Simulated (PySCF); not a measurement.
From PBE0/pcSseg-0 to PBE0/6-31G*: the mean 1H shielding of 9 molecules

All runs: PySCF with density fitting, gas phase, non-relativistic, closed shells, each molecule at its own PBE0-D3(BJ)/def2-SVP geometry. Shieldings use GIAOs. All basis functions are spherical. Basis functions per molecule: 69–77 in pcSseg-0, 94–104 in 6-31G*.

Mean 1H shielding (ppm):

| molecule | PBE0/pcSseg-0 | PBE0/6-31G* |
| --- | --- | --- |
| C=C[Si@H]1C=CC1 | 27.48 | 26.81 |
| C#CC[C@@H]1C[SiH2]1 | 31.05 | 30.19 |
| C#C/C=C/[SiH2]C | 29.58 | 28.80 |
| CC1=CC=C[SiH2]1 | 28.25 | 27.61 |
| C#CC[SiH]1CC1 | 31.55 | 30.69 |
| [SiH3][SiH2][SiH2]BCl | 28.69 | ? |
| CCB(C)P | 31.24 | 30.37 |
| C#CC(=C)[SiH2]C | 29.45 | 28.74 |
| C[SiH]1C=CC=C1 | 28.71 | 28.00 |

What should PBE0/6-31G* give for `[SiH3][SiH2][SiH2]BCl`?

The basis change moves the other 8 molecules by -0.76 ppm on average (standard deviation 0.09), which puts `[SiH3][SiH2][SiH2]BCl` at 28.69 − 0.76 = 27.93 ppm. A straight line through the pairs, y = 0.941x + 0.98, gives 27.98 ppm. The run gave 27.57 ppm: the mean change misses by 0.36, the line by 0.41 ppm.

Which of the two rules would one have trusted beforehand?

Leaving out each listed molecule in turn and predicting it from the rest, the mean change misses by 0.091 ppm on average and the line by 0.032; so the fitted line, and for `[SiH3][SiH2][SiH2]BCl` it wasn't the closer one.

How even is the effect, and which conclusions about the order would change?

Among the 8 molecules with both values given it runs from -0.87 ppm for `CCB(C)P` to -0.64 ppm for `CC1=CC=C[SiH2]1`; `[SiH3][SiH2][SiH2]BCl` moves by -1.12 ppm, outside this range. The change is of one sign for all of them. No pair among the 8 changes order.

The figures describe these molecules alone; neither level is taken as the truth.

Wall time of the runs with 13 to 15 atoms in the input: PBE0/pcSseg-0 NMR shielding (9 runs), 5.4 to 8.9 s each; PBE0/6-31G* NMR shielding (9 runs), 8.6 to 15 s each. They ran on one thread of various Arm Neoverse processors. This isn't a like-for-like benchmark. The hosts were shared with other jobs, which can slow a run.
